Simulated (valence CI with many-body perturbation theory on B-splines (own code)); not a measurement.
## Energy levels of Th⁷⁺

Computed by configuration interaction combined with many-body perturbation theory (CI+MBPT): five valence electrons over a frozen Dirac-Fock core [Xe] 4f14 5d10, a basis of 11 s, 11 p, 10 d, 8 f, 5 g, 2 h functions for each j, with the one-electron correlation potential Σ1 (screened to all orders), the two-electron term Σ2, the three-electron term Σ3, Breit, model QED; selected single and double excitations, second order for the rest, scaled by the run's own slope (own B-spline code, finite nucleus).

No measured spectrum was set against this ion. As an estimate, levels hold to about 250 cm⁻¹ or 0.2 % of their energy and the worst to 1 %, as in measured heavy ions of charge 2 to 7; those with d or f electrons hold less well. Among the levels kept, up to 2300 cm⁻¹ of a level comes from second order outside the variational space, and about a tenth of that is noise between levels of different J, which matters for small intervals.

Levels 181 to 193 of 193, with energies above the lowest level, (6s^2 6p1/2^2 6p3/2) J=3/2. "Leading %" is the weight of the configuration and term that name the level; weights of strongly mixed levels are sums over their largest components and can fall short. In the jj column 3d3/2^4 stands for four electrons in 3d with j = 3/2. Lifetimes count E1, E2, E3, M1 and M2 decay at the calculated energies, and are blank where another channel may lead or the interval is too uncertain; long ones can be off by a factor of two.

```
No.  Configuration  Term     J  E (cm⁻¹)  Leading %                     Leading jj      g  Lifetime
181     5f2.6s2.6p   4P°   5/2    403460         56  5f5/2 5f7/2 6s^2 6p3/2 (84 %)  1.443   72.9 ns
182      5f.6s.6p3    2H  11/2    403490         41  5f7/2 6s 6p1/2 6p3/2^2 (39 %)  1.100    664 ps
183   5f.6s2.6p.6d    4G   5/2    404400         21  5f5/2 6s^2 6p1/2 6d3/2 (54 %)  0.925   27.3 ps
184     6s2.6p2.7p   4D°   3/2    404490         52  6s^2 6p1/2 6p3/2 7p1/2 (92 %)  1.165    179 ps
185   5f.6s2.6p.6d    4G   7/2    404660         22  5f5/2 6s^2 6p1/2 6d5/2 (51 %)  0.991   43.3 ps
186     5f2.6s2.6p   2F°   7/2    405360         51      5f7/2^2 6s^2 6p3/2 (87 %)  1.192    207 ns
187     5f2.6s2.6p   2H°  11/2    405550         48  5f5/2 5f7/2 6s^2 6p3/2 (56 %)  1.011   3.37 μs
188     5f2.6s2.6p   2K°  15/2    406010         96  5f5/2 5f7/2 6s^2 6p3/2 (77 %)  1.067   39.1 μs
189   5f.6s2.6p.6d    2F   5/2    406050         22  5f5/2 6s^2 6p1/2 6d5/2 (38 %)  0.921   54.7 ps
190   5f.6s2.6p.6d    2D   3/2    406950         20  5f5/2 6s^2 6p1/2 6d5/2 (26 %)  0.844   60.3 ps
191     5f2.6s2.6p   2D°   5/2    407390         54      5f7/2^2 6s^2 6p3/2 (46 %)  1.103   35.1 ns
192   5f.6s2.6p.6d    4F   7/2    407430         13  5f7/2 6s^2 6p1/2 6d5/2 (30 %)  1.099   59.6 ps
193   5f.6s2.6p.6d    4H   9/2    407620         16  5f7/2 6s^2 6p1/2 6d3/2 (32 %)  1.068   39.0 ps
```

Where two levels of one J and parity lie close, their mixing, g and order are uncertain.

Run time: the calculation behind this took 16 min of wall time on one thread of Intel Xeon at 2.3 GHz. The host was shared, so the time is rough.
